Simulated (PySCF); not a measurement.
Calculation: B3LYP-D3(BJ)/def2-TZVP in PySCF. All species are isolated molecules in the gas phase. One relaxed conformer stands for a flexible species; it need not be the lowest. B3LYP has the VWN-RPA correlation part, as in Gaussian. Delta-SCF ions had no search for a lower state. Excitations are Tamm–Dancoff values on a coarser integration grid. The basis has no diffuse functions, so Rydberg states are missing or too high.

Reference species (SMILES): `OC1=COC1` (H–O–C–C torsion 0°) (neutral, multiplicity 1).

* **brightest of the four lowest singlets (TDA)**: 6.31 eV
* **vertical ionisation energy (Delta-SCF)**: 8.27 eV

Changed species: `O1/C(C1)=C/O` (H–O–C–C torsion 180°).

### Question
What does the change do to the brightest of the four lowest singlets (TDA) and vertical ionisation energy (Delta-SCF)?

### Answer
the brightest of the four lowest singlets (TDA) rises by 0.80 eV, to 7.11 eV; the vertical ionisation energy (Delta-SCF) rises by 0.15 eV, to 8.42 eV.
